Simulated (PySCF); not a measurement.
**A single-point calculation**

Tl(NC)3 (singlet). PySCF 2.14.0, RKS CAM-B3LYP, Tl def2-SVP with ECP60, N def2-SVP, C def2-SVP; non-relativistic Hamiltonian with scalar-relativistic core potentials where named; density fitting; no spin-orbit coupling. Purpose: singlet excitations, Tamm-Dancoff CAM-B3LYP.

```python
mol = gto.M(atom='''
Tl    -0.00000     0.00000    -0.00000
N      2.13699    -0.00003    -0.00000
C      3.33197    -0.00004    -0.00000
N     -1.06847     1.85070     0.00000
C     -1.66595     2.88560     0.00000
N     -1.06852    -1.85068    -0.00000
C     -1.66602    -2.88555    -0.00000''',
    basis={'Tl': 'def2-SVP', 'N': 'def2-SVP', 'C': 'def2-SVP'},
    ecp={'Tl': 'def2-SVP'},
    charge=0, spin=0)
mf = dft.RKS(mol, xc='CAMB3LYP')
mf.grids.atom_grid = (50, 194)
mf = mf.density_fit()  # fitting sets: Tl def2-universal-JKFIT, N def2-universal-JKFIT, C def2-universal-JKFIT
mf.conv_tol = 1e-08; mf.max_cycle = 55
mf.kernel(dm0)  # dm0: converged density of the relaxed state
td = mf.TDA(); td.nstates = 8; td.kernel()
```

Run from Python with OMP_NUM_THREADS=2; the lines above give its settings. Where DIIS fails, smearing, a level shift and second-order steps follow.
It took 85 s on 2 threads of Arm Neoverse V1, with other jobs on the host, from an already converged density.

Q: Where do the frontier levels lie, over both spins?

A: HOMO -10.63 eV, LUMO -3.60 eV. 

Q: What are the Mulliken charges and spins?

A: 
| atom | charge (e) | spin (e) |
| --- | --- | --- |
| Tl1 | 0.983 | 0.000 |
| N2 | -0.215 | 0.000 |
| C3 | -0.112 | 0.000 |
| N4 | -0.215 | 0.000 |
| C5 | -0.112 | 0.000 |
| N6 | -0.215 | 0.000 |
| C7 | -0.112 | 0.000 |

Q: Which singlet excitations follow (Tamm-Dancoff, 8 states)?

A: 
```csv
state,eV,oscillator strength
1,4.68,0.1985
2,4.68,0.1985
3,5.02,0.0000
4,5.10,0.0000
5,5.10,0.0000
6,5.14,0.0000
7,5.20,0.0016
8,5.20,0.0016
```

The geometry was relaxed with PBE (Tl def2-SVP with ECP60, N def2-SVP, C def2-SVP).
